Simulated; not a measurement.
Reactions of `[CH3][Zr]12345678([OH])([CH]9[CH]1[CH]2[CH]3[CH]94)[CH]1[CH]5[CH]6[CH]7[CH]18`.

Gas-phase electronic energies from the program, PBE0-D4/def2-TZVP geometries. CBS: MP2 limit from def2 TZ/QZ plus the TZ coupled-cluster correction, frozen cores. This one scheme is used for every species. Functionals use def2-TZVPP. Elements past krypton have def2 core potentials. For Zr outer-core shells are correlated without core-valence functions, which leaves a few kJ/mol of doubt a bond. One conformer a species, not always the lowest.

| reaction | CCSD(T)/CBS(def2) (kcal/mol) |
| --- | --- |
| `[CH3][Zr]12345678([OH])([C@H]9[C@@H]1[C@@H]2[C@@H]3[C@H]94)[C@H]1[C@@H]5[C@@H]6[C@@H]7[C@H]18` + H–F → `[CH3][Zr]12345678([F])([C@H]9[C@@H]1[C@@H]2[C@@H]3[C@H]94)[C@H]1[C@@H]5[C@@H]6[C@@H]7[C@H]18` + H₂O | ? |
| `[CH3][Zr]12345678([OH])([C@H]9[C@@H]1[C@@H]2[C@@H]3[C@H]94)[C@H]1[C@@H]5[C@@H]6[C@@H]7[C@H]18` → `C[O][ZrH]12345678([C@H]9[C@@H]1[C@@H]2[C@@H]3[C@H]94)[C@H]1[C@@H]5[C@@H]6[C@@H]7[C@H]18` | 16.0 |
| `[CH3][Zr]12345678([OH])([C@H]9[C@@H]1[C@@H]2[C@@H]3[C@H]94)[C@H]1[C@@H]5[C@@H]6[C@@H]7[C@H]18` + HCl → `[OH][Zr]12345678([Cl])([C@H]9[C@@H]1[C@@H]2[C@@H]3[C@H]94)[C@H]1[C@@H]5[C@@H]6[C@@H]7[C@H]18` + CH₄ | -49.5 |
| `[CH3][Zr]12345678([OH])([C@H]9[C@@H]1[C@@H]2[C@@H]3[C@H]94)[C@H]1[C@@H]5[C@@H]6[C@@H]7[C@H]18` + HCl → `[CH3][Zr]12345678([Cl])([C@H]9[C@@H]1[C@@H]2[C@@H]3[C@H]94)[C@H]1[C@@H]5[C@@H]6[C@@H]7[C@H]18` + H₂O | -15.7 |
| `[CH3][Zr]12345678([OH])([C@H]9[C@@H]1[C@@H]2[C@@H]3[C@H]94)[C@H]1[C@@H]5[C@@H]6[C@@H]7[C@H]18` + H₂O → `[OH][Zr]12345678([OH])([C@H]9[C@@H]1[C@@H]2[C@@H]3[C@H]94)[C@H]1[C@@H]5[C@@H]6[C@@H]7[C@H]18` + CH₄ | ? |
| `[CH3][Zr]12345678([OH])([C@H]9[C@@H]1[C@@H]2[C@@H]3[C@H]94)[C@H]1[C@@H]5[C@@H]6[C@@H]7[C@H]18` + H–F → `[OH][Zr]12345678([F])([C@H]9[C@@H]1[C@@H]2[C@@H]3[C@H]94)[C@H]1[C@@H]5[C@@H]6[C@@H]7[C@H]18` + CH₄ | -47.4 |

(1) Fill in the missing values. (Estimate.)

Largest T1 diagnostic: 0.014, for `C[O][ZrH]12345678([C@H]9[C@@H]1[C@@H]2[C@@H]3[C@H]94)[C@H]1[C@@H]5[C@@H]6[C@@H]7[C@H]18`.

Answers

(1) The calculation gave: `[CH3][Zr]12345678([OH])([C@H]9[C@@H]1[C@@H]2[C@@H]3[C@H]94)[C@H]1[C@@H]5[C@@H]6[C@@H]7[C@H]18` + H–F → `[CH3][Zr]12345678([F])([C@H]9[C@@H]1[C@@H]2[C@@H]3[C@H]94)[C@H]1[C@@H]5[C@@H]6[C@@H]7[C@H]18` + H₂O: -13.4 kcal/mol; `[CH3][Zr]12345678([OH])([C@H]9[C@@H]1[C@@H]2[C@@H]3[C@H]94)[C@H]1[C@@H]5[C@@H]6[C@@H]7[C@H]18` + H₂O → `[OH][Zr]12345678([OH])([C@H]9[C@@H]1[C@@H]2[C@@H]3[C@H]94)[C@H]1[C@@H]5[C@@H]6[C@@H]7[C@H]18` + CH₄: -33.2 kcal/mol.

Wall times of runs on species here (2 to 27 atoms): PBE0-D4/def2-TZVP vibrational analysis (4 runs), 0.8 to 1.7 s each on 2 threads; PBE0-D4/def2-TZVPP single point (11 runs), 0.15 to 12 s each on 2 to 11 threads, plus one NVIDIA H100 GPU for 7 of the runs; PBE0-D4/def2-TZVP relaxation (11 runs), 0.65 to 95 s each on 2 to 11 threads, plus one NVIDIA H100 GPU for 7 of the runs; CCSD(T)/def2-TZVPP single point (11 runs), 0.25 s to 1.9 min each on 2 to 11 threads, plus one NVIDIA H100 GPU for 7 of the runs. The processor was AMD EPYC 7R13 (where recorded). Some hosts were shared with other jobs. The program was a development build.
